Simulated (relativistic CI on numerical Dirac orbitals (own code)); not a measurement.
**Line list: Forbidden lines, Mc⁶⁸⁺**

Calculated at this level of theory: Dirac-Coulomb-Breit CI, KLI orbitals optimised for each configuration, a model potential for QED, unscaled Slater integrals (own radial code, finite nucleus).

Configuration list (outside the closed core [Ar] 3d10): 4s²4p⁶4d¹⁰4f, 4s²4p⁶4d⁹4f², 4s²4p⁵4d¹⁰4f², 4s²4p⁶4d¹⁰5s, 4s²4p⁴4d¹⁰4f³, 4s²4p⁶4d¹⁰5p, 4s²4p⁶4d⁹4f5s, 4s4p⁶4d¹⁰4f², 4s²4p⁶4d⁸4f²5s, 4s²4p⁶4d¹⁰5d, 4s²4p⁶4d⁹5s², 4s²4p⁶4d⁹4f5p, 4s²4p⁶4d¹⁰5f, 4s²4p⁶4d⁹5s5p, 4s²4p⁶4d⁸4f5s², 4s²4p⁶4d¹⁰5g. Levels of other configurations are missing.

```csv
λ vac (Å),Lower,Upper,Type,A (s⁻¹),E lower (Ry),E upper (Ry)
26.488,4s²4p⁶4d¹⁰4f ²F°5/2 [1],4s²4p⁶4d⁹4f² ⁴D1/2 [30],M2,8.40e+05,0.0000,34.4033
26.792,4s²4p⁶4d¹⁰4f ²F°7/2 [2],4s²4p⁶4d⁹4f² ²H11/2 [50],M2,3.27e+05,3.9575,37.9708
27.437,4s²4p⁶4d¹⁰4f ²F°5/2 [1],4s²4p⁶4d⁹4f² ⁴F7/2 [15],M2,1.35e+05,0.0000,33.2134
164.25,4s²4p⁶4d⁹4f² ²K13/2 [6],4s²4p⁶4d⁹4f² ²I13/2 [38],M1,5.71e+04,29.8901,35.4381
169.37,4s²4p⁶4d⁹4f² ⁴H9/2 [7],4s²4p⁶4d⁹4f² ²H11/2 [39],M1,8.90e+04,30.1197,35.4998
195.85,4s²4p⁶4d⁹4f² ⁴P1/2 [12],4s²4p⁶4d⁹4f² ²P1/2 [41],M1,8.10e+05,30.9590,35.6118
198.39,4s²4p⁶4d⁹4f² ⁴H9/2 [7],4s²4p⁶4d⁹4f² ⁴H11/2 [32],M1,1.88e+05,30.1197,34.7129
207.06,4s²4p⁶4d⁹4f² ⁴G9/2 [17],4s²4p⁶4d⁹4f² ²H11/2 [50],M1,4.52e+05,33.5699,37.9708
209.22,4s²4p⁶4d⁹4f² ⁴K15/2 [16],4s²4p⁶4d⁹4f² ⁴H13/2 [49],M1,1.33e+05,33.5068,37.8624
210.11,4s²4p⁶4d⁹4f² ²K13/2 [6],4s²4p⁶4d⁹4f² ²H11/2 [26],M1,1.28e+05,29.8901,34.2272
213.46,4s²4p⁶4d⁹4f² ²K13/2 [6],4s²4p⁶4d⁹4f² ⁴I13/2 [25],M1,4.31e+05,29.8901,34.1592
216.73,4s²4p⁶4d⁹4f² ⁴H11/2 [19],4s²4p⁶4d⁹4f² ²H11/2 [50],M1,4.48e+05,33.7662,37.9708
221.85,4s²4p⁶4d⁹4f² ⁴H9/2 [7],4s²4p⁶4d⁹4f² ²H11/2 [26],M1,1.50e+05,30.1197,34.2272
222.47,4s²4p⁶4d⁹4f² ⁴H11/2 [19],4s²4p⁶4d⁹4f² ⁴H13/2 [49],M1,6.18e+05,33.7662,37.8624
223.15,4s²4p⁶4d⁹4f² ⁴H13/2 [21],4s²4p⁶4d⁹4f² ²H11/2 [50],M1,1.95e+05,33.8871,37.9708
227.99,4s²4p⁶4d⁹4f² ²K13/2 [6],4s²4p⁶4d⁹4f² ⁴H13/2 [21],M1,1.55e+05,29.8901,33.8871
229.23,4s²4p⁶4d⁹4f² ⁴H13/2 [21],4s²4p⁶4d⁹4f² ⁴H13/2 [49],M1,5.99e+05,33.8871,37.8624
230.26,4s²4p⁶4d¹⁰4f ²F°5/2 [1],4s²4p⁶4d¹⁰4f ²F°7/2 [2],M1,9.35e+05,0.0000,3.9575
231.21,4s²4p⁶4d⁹4f² ⁴I11/2 [8],4s²4p⁶4d⁹4f² ²H11/2 [26],M1,5.76e+05,30.2859,34.2272
232.39,4s²4p⁶4d⁹4f² ⁴K15/2 [16],4s²4p⁶4d⁹4f² ⁴K17/2 [47],M1,1.38e+06,33.5068,37.4281
234.26,4s²4p⁶4d⁹4f² ²H9/2 [22],4s²4p⁶4d⁹4f² ²H11/2 [50],M1,5.74e+05,34.0808,37.9708
235.27,4s²4p⁶4d⁹4f² ⁴I11/2 [8],4s²4p⁶4d⁹4f² ⁴I13/2 [25],M1,9.28e+05,30.2859,34.1592
239.19,4s²4p⁶4d⁹4f² ⁴G5/2 [3],4s²4p⁶4d⁹4f² ⁴F7/2 [15],M1,9.30e+05,29.4036,33.2134
243.42,4s²4p⁶4d⁹4f² ²H11/2 [26],4s²4p⁶4d⁹4f² ²H11/2 [50],M1,2.15e+05,34.2272,37.9708
245.02,4s²4p⁶4d⁹4f² ²H9/2 [13],4s²4p⁶4d⁹4f² ⁴H11/2 [32],M1,1.02e+06,30.9937,34.7129
249.90,4s²4p⁶4d⁹4f² ⁴H9/2 [7],4s²4p⁶4d⁹4f² ⁴H11/2 [19],M1,8.88e+05,30.1197,33.7662
250.68,4s²4p⁶4d⁹4f² ²H11/2 [26],4s²4p⁶4d⁹4f² ⁴H13/2 [49],M1,2.70e+05,34.2272,37.8624
251.96,4s²4p⁶4d⁹4f² ²K13/2 [6],4s²4p⁶4d⁹4f² ⁴K15/2 [16],M1,1.31e+06,29.8901,33.5068
253.04,4s²4p⁶4d⁹4f² ⁴I11/2 [8],4s²4p⁶4d⁹4f² ⁴H13/2 [21],M1,4.40e+05,30.2859,33.8871
274.86,4s²4p⁶4d⁹4f² ²L17/2 [23],4s²4p⁶4d⁹4f² ⁴K17/2 [47],M1,2.55e+05,34.1127,37.4281
```

Terms are leading LS components. Brackets give the number of a level in order of energy, since labels repeat. The list gives strong lines, with weight on those to low levels, among the lowest 200 of 1951 levels, so that lines to higher ones, which can be the strongest, are missing. Levels whose partners in the same complex of configurations lie outside the list can be far off, and so can their lines. Rates are taken at the computed energies, electric ones in the length gauge.

At this charge energies of transitions that change n are usually good to better than 1 %, and those within a shell (Δn = 0) to a few per cent.

LS names give the leading component of a level, which can be under half, so a name can repeat, a term be missing and a line seem to break the LS rules.

Run time: the calculation behind this needed 2.6 s of wall time on one thread (processor not recorded).
